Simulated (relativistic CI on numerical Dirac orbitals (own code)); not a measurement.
## Electric-dipole transitions in Sg LXXV

Computed by Dirac-Coulomb-Breit CI, separate exchange-only KLI orbitals for each configuration, model QED, unscaled Slater integrals (own radial code, finite nucleus).

CI space (outside the closed core [Ar] 3d10): 4s2.4p2, 4s2.4p.4d, 4s.4p3, 4s2.4d2, 4s2.4p.4f, 4p4, 4s.4p2.4d, 4s2.4f2, 4s.4p2.4f, 4p2.4d2, 4s2.4d.4f, 4s.4p.4d2, 4p3.4d, 4p2.4f2, 4s.4p.4d.4f, 4p3.4f. Levels of other configurations are missing.

| λ vac (Å) | Lower | Upper | A (s⁻¹) | log gf | S velocity/length |
| --- | --- | --- | --- | --- | --- |
| 12.404 | 4s2.4p.4d 3F°_3 [9] | 4s2.4p.4f 3G_4 [84] | 8.63e+12 | 0.25 | 1.04 |
| 12.408 | 4s2.4p.4d 3F°_2 [6] | 4s2.4d2 3F_2 [55] | 2.18e+13 | 0.40 | 1.01 |
| 12.509 | 4s.4p2.4d 3D_1 [10] | 4s.4p.4d2 3D°_1 [92] | 3.35e+13 | 0.37 | 0.98 |
| 12.512 | 4s.4p2.4d 3D_3 [12] | 4s.4p2.4f 5D°_4 [125] | 1.17e+13 | 0.39 | 1.00 |
| 12.533 | 4s.4p2.4d 3D_2 [11] | 4s.4p.4d2 3D°_2 [93] | 3.72e+13 | 0.64 | 0.97 |
| 12.535 | 4s2.4p.4f 3D_3 [18] | 4s2.4d.4f 3P°_2 [170] | 2.66e+13 | 0.50 | 0.97 |
| 12.547 | 4s2.4p2 3P_0 [1] | 4s2.4p.4d 3D°_1 [7] | 3.40e+13 | 0.38 | 1.02 |
| 12.574 | 4s2.4p2 3P_1 [2] | 4s2.4p.4d 3P°_1 [33] | 2.26e+13 | 0.21 | 1.02 |
| 12.577 | 4s2.4p.4d 3P°_2 [8] | 4s2.4d2 3P_1 [79] | 2.46e+13 | 0.24 | 1.00 |
| 12.596 | 4s.4p3 1P°_1 [5] | 4s.4p2.4d 3F_2 [52] | 1.84e+13 | 0.34 | 1.02 |
| 12.612 | 4s.4p3 3P°_2 [4] | 4s.4p2.4d 3G_3 [50] | 9.95e+12 | 0.22 | 1.02 |
| 12.614 | 4s2.4p2 3P_1 [2] | 4s2.4p.4d 3D°_2 [30] | 1.21e+13 | 0.16 | 1.02 |
| 12.618 | 4s2.4p.4f 3D_3 [18] | 4s2.4d.4f 3F°_3 [167] | 1.89e+13 | 0.50 | 1.00 |
| 12.621 | 4s2.4p.4f 3G_4 [19] | 4s2.4d.4f 3H°_5 [168] | 2.30e+13 | 0.78 | 1.05 |
| 12.626 | 4s.4p3 1P°_1 [5] | 4s.4p2.4d 3D_1 [51] | 3.23e+13 | 0.36 | 1.02 |
| 12.628 | 4s.4p3 3P°_2 [4] | 4s.4p2.4d 3D_2 [48] | 2.57e+13 | 0.49 | 1.02 |
| 12.680 | 4s2.4p2 1D_2 [3] | 4s2.4p.4d 3F°_3 [31] | 1.95e+13 | 0.52 | 1.02 |
| 12.686 | 4s.4p3 3P°_2 [4] | 4s.4p2.4d 1F_3 [46] | 1.28e+13 | 0.33 | 1.02 |
| 12.701 | 4s2.4p2 1D_2 [3] | 4s2.4p.4d 3D°_2 [30] | 1.87e+13 | 0.35 | 1.02 |
| 12.708 | 4s2.4p.4f 3G_4 [19] | 4s2.4d.4f 3G°_4 [166] | 1.53e+13 | 0.52 | 1.00 |
| 12.719 | 4s2.4p.4f 3G_3 [15] | 4s2.4d.4f 3H°_4 [153] | 2.54e+13 | 0.74 | 1.04 |
| 12.774 | 4s.4p2.4d 3D_2 [13] | 4s.4p.4d2 3G°_3 [120] | 1.46e+13 | 0.40 | 0.99 |
| 12.788 | 4s2.4p.4f 3F_2 [17] | 4s2.4d.4f 3F°_2 [154] | 2.01e+13 | 0.39 | 0.99 |
| 12.805 | 4s2.4p.4d 3F°_3 [9] | 4s2.4d2 1G_4 [77] | 1.56e+13 | 0.54 | 1.02 |
| 12.852 | 4s2.4p.4d 3D°_1 [7] | 4s2.4d2 3F_2 [55] | 2.82e+13 | 0.54 | 1.02 |
| 13.691 | 4s2.4p2 3P_1 [2] | 4s.4p3 3P°_1 [25] | 1.18e+13 | 0.00 | 1.01 |
| 13.693 | 4s2.4p.4d 3F°_3 [9] | 4s.4p2.4d 1F_3 [70] | 1.09e+13 | 0.33 | 1.01 |
| 13.703 | 4s2.4p.4d 3F°_2 [6] | 4s.4p2.4d 3G_3 [50] | 1.11e+13 | 0.34 | 1.02 |
| 13.709 | 4s2.4p.4f 3G_4 [19] | 4s.4p2.4f 3F°_3 [152] | 1.65e+13 | 0.51 | 0.96 |
| 13.716 | 4s2.4p.4f 3G_3 [15] | 4s.4p2.4f 3F°_2 [130] | 1.60e+13 | 0.35 | 0.96 |
| 13.726 | 4s2.4p2 1D_2 [3] | 4s.4p3 3S°_1 [27] | 1.58e+13 | 0.13 | 1.00 |
| 13.742 | 4s2.4p2 1D_2 [3] | 4s.4p3 1D°_2 [26] | 1.29e+13 | 0.26 | 1.00 |
| 13.774 | 4s.4p2.4d 3D_2 [11] | 4p3.4d 3F°_3 [75] | 1.15e+13 | 0.36 | 1.02 |
| 13.791 | 4s2.4p.4d 3F°_2 [6] | 4s.4p2.4d 1F_3 [46] | 7.88e+12 | 0.20 | 1.02 |
| 13.802 | 4s2.4p.4f 3D_3 [18] | 4s.4p2.4f 3F°_4 [150] | 1.33e+13 | 0.53 | 1.04 |
| 13.832 | 4s2.4p.4f 3G_3 [15] | 4s.4p2.4f 3G°_3 [126] | 1.17e+13 | 0.37 | 0.99 |
| 13.847 | 4s2.4p.4f 3G_4 [19] | 4s.4p2.4f 3G°_5 [148] | 1.10e+13 | 0.54 | 1.04 |
| 13.848 | 4s2.4p.4d 3D°_1 [7] | 4s.4p2.4d 3F_2 [52] | 1.81e+13 | 0.41 | 1.02 |
| 13.870 | 4s2.4p.4d 3F°_2 [6] | 4s.4p2.4d 3F_2 [45] | 9.80e+12 | 0.15 | 1.00 |
| 13.950 | 4s2.4p.4d 3F°_3 [9] | 4s.4p2.4d 3F_4 [65] | 8.40e+12 | 0.34 | 1.02 |
| 13.966 | 4s2.4p.4d 3P°_2 [8] | 4s.4p2.4d 3D_3 [64] | 1.52e+13 | 0.49 | 1.02 |
| 28.919 | 4s2.4p2 3P_2 [14] | 4s2.4p.4d 3D°_3 [38] | 3.13e+12 | 0.44 | 1.01 |
| 29.649 | 4s2.4p2 3P_1 [2] | 4s2.4p.4d 3P°_2 [8] | 1.69e+12 | 0.05 | 1.01 |
| 29.816 | 4s.4p3 3P°_2 [4] | 4s.4p2.4d 3D_3 [12] | 1.46e+12 | 0.13 | 1.01 |
| 29.977 | 4s2.4p2 1D_2 [3] | 4s2.4p.4d 3F°_3 [9] | 1.54e+12 | 0.16 | 1.01 |

Terms are leading LS components. Brackets give the number of a level in order of energy, since labels repeat. The list gives strong lines, with weight on those to low levels, among the lowest 200 of 878 levels, so that lines to higher ones, which can be the strongest, are missing. Levels whose partners in the same complex of configurations lie outside the list can be far off, and so can their lines. Rates are taken at the computed energies, electric ones in the length gauge. A velocity-to-length ratio far from 1 marks an uncertain rate.

At this charge energies of transitions that change n are usually good to better than 1 %, and those within a shell (Δn = 0) to a few per cent.

Question: From the table, what is the radiative lifetime of 4s2.4d2 3F_2?

Answer: The listed rates from this level add up to about 5.00e+13 s⁻¹, 100 % of its decay; with all channels τ = 1.99e-14 s.

LS names give the leading component of a level, which can be under half, so a name can repeat, a term be missing and a line seem to break the LS rules.

The calculation behind this took 1.2 s of wall time on one thread (processor not recorded).
